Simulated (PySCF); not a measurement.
Isomers of C7H10Cl2Si, mass 191.993 u with the commonest isotopes. Method: PBE0/pcSseg-1 in PySCF (dipole) on a GFN2-xTB geometry, gas phase. One conformer each, none proved a minimum here; rigid rotors.

**Question.** Order these by out-of-plane moment Σ m c² = (Ia + Ib − Ic)/2, smallest first.
A. `[CH2:1]=[CH:2][CH2:3][Si@H:4]([Cl:5])[C:6]1=[C:7]([Cl:8])[CH2:9][CH2:10]1` with C1–C2–C3–Si4 -107°, C2–C3–Si4–Cl5 60°, C3–Si4–C6–C7 -37°
B. `[CH3:1][C:2]#[C:3]/[C:4]([SiH3:5])=[C:6](\[CH3:7])[CH:8]([Cl:9])[Cl:10]` with C4–C6–C8–Cl9 -127°
C. `[CH:1]#[C:2]/[CH:3]=[C:4](\[CH:5]([Cl:6])[Cl:7])[SiH:8]([CH3:9])[CH3:10]` with C3–C4–C5–Cl6 120°, C3–C4–Si8–C9 59°
D. `[CH2:1]=[C:2]([CH3:3])[Si@H:4]([Cl:5])[C:6]1=[C:7]([Cl:8])[CH2:9][CH2:10]1` with C1–C2–Si4–Cl5 -125°, C2–Si4–C6–C7 -24°
E. `[CH3:1][C:2]#[C:3][C@@H:4]([Cl:5])[C@H:6]([Cl:7])[C@H:8]1[CH2:9][SiH2:10]1` with C3–C4–C6–Cl7 68°, C4–C6–C8–C9 -166°

**Answer.** D (72.65 u·Å²), A (105.67 u·Å²), B (150.89 u·Å²), E (206.31 u·Å²), C (228.05 u·Å²).

**Question.** Order these by dipole moment, largest first.
A. `[CH:1]#[C:2]/[CH:3]=[C:4](\[CH:5]([Cl:6])[Cl:7])[SiH:8]([CH3:9])[CH3:10]` with C3–C4–C5–Cl6 120°, C3–C4–Si8–C9 59°
B. `[CH3:1][C:2]#[C:3]/[C:4]([SiH3:5])=[C:6](\[CH3:7])[CH:8]([Cl:9])[Cl:10]` with C4–C6–C8–Cl9 -127°
C. `[CH2:1]=[CH:2][CH2:3][Si@H:4]([Cl:5])[C:6]1=[C:7]([Cl:8])[CH2:9][CH2:10]1` with C1–C2–C3–Si4 -107°, C2–C3–Si4–Cl5 60°, C3–Si4–C6–C7 -37°
D. `[CH3:1][C:2]#[C:3][C@@H:4]([Cl:5])[C@H:6]([Cl:7])[C@H:8]1[CH2:9][SiH2:10]1` with C3–C4–C6–Cl7 68°, C4–C6–C8–C9 -166°

**Answer.** B (2.98 D), A (2.16 D), D (1.68 D), C (1.31 D).

**Question.** Order these by rotational constant B, smallest first.
A. `[CH2:1]=[CH:2][CH2:3][Si@H:4]([Cl:5])[C:6]1=[C:7]([Cl:8])[CH2:9][CH2:10]1` with C1–C2–C3–Si4 -107°, C2–C3–Si4–Cl5 60°, C3–Si4–C6–C7 -37°
B. `[CH2:1]=[C:2]([CH3:3])[Si@H:4]([Cl:5])[C:6]1=[C:7]([Cl:8])[CH2:9][CH2:10]1` with C1–C2–Si4–Cl5 -125°, C2–Si4–C6–C7 -24°
C. `[CH3:1][C:2]#[C:3][C@@H:4]([Cl:5])[C@H:6]([Cl:7])[C@H:8]1[CH2:9][SiH2:10]1` with C3–C4–C6–Cl7 68°, C4–C6–C8–C9 -166°
D. `[CH3:1][C:2]#[C:3]/[C:4]([SiH3:5])=[C:6](\[CH3:7])[CH:8]([Cl:9])[Cl:10]` with C4–C6–C8–Cl9 -127°

**Answer.** D (431.5 MHz), A (598.8 MHz), C (611.9 MHz), B (680.0 MHz).

```
                               SMILES  point group  Ia (u·Å²)  Ib (u·Å²)  Ic (u·Å²)      κ  μa (D)  μb (D)  μc (D)
          CC#C/C([SiH3])=C(\C)C(Cl)Cl           C1     421.81    1171.17    1291.19  -0.90    2.97    0.19    0.15
            C=CC[Si@H](Cl)C1=C(Cl)CC1           C1     484.27     844.03    1116.96  -0.50    1.21    0.48    0.16
          C=C(C)[Si@H](Cl)C1=C(Cl)CC1           C1     504.19     743.22    1102.10  -0.19    1.24    0.23    0.11
CC#C[C@@H](Cl)[C@H](Cl)[C@H]1C[SiH2]1           C1     586.83     825.97    1000.18  -0.40    0.28    0.60    1.55
           C#C/C=C(\C(Cl)Cl)[SiH](C)C           Cs     630.50     755.19     929.58  -0.03    0.32    2.13    0.01
```

Time and hardware: 5 timed runs behind this (PBE0/pcSseg-1 NMR shielding; inputs of 20 atoms) took 2.1 to 4.2 min of wall time each (median 2.3 min), on one thread of Arm Neoverse N1 or Intel Xeon at 2.5 GHz. The hosts were shared with other jobs.
